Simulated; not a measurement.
Values are calculated unless marked as measured or tabulated.
Cr I, configuration [Ar] 3d4 4s1 4p1 (not the ground configuration). Level of theory: Dirac Kohn-Sham, LDA (Slater exchange, Perdew-Wang correlation), spin-unpolarised, spherical densities, finite nucleus; open shells fill j = l - 1/2 first; Fermi nuclear charge, rms radius 3.6452 fm (a radial shooting solver on a logarithmic mesh with Libxc functionals).

Spin-orbit splittings of the eigenvalues, e(l+1/2) - e(l-1/2), with zeta = 2 splitting/(2l+1) and mean radii in bohr:

| shell | occ. | splitting (eV) | zeta (eV) | <r> j=l-1/2 | <r> j=l+1/2 |
|---|---|---|---|---|---|
| 2p | 6 | 8.622 | 5.748 | 0.2583 | 0.2612 |
| 3p | 6 | 1.043 | 0.6956 | 0.9521 | 0.9610 |
| 3d | 4 | 0.09112 | 0.03645 | 1.298 | 1.304 |
| 4p | 1 | 0.04371 | 0.02914 | 4.275 | 4.317 |

The calculation behind this took 0.15 s of wall time on one thread (processor not recorded).
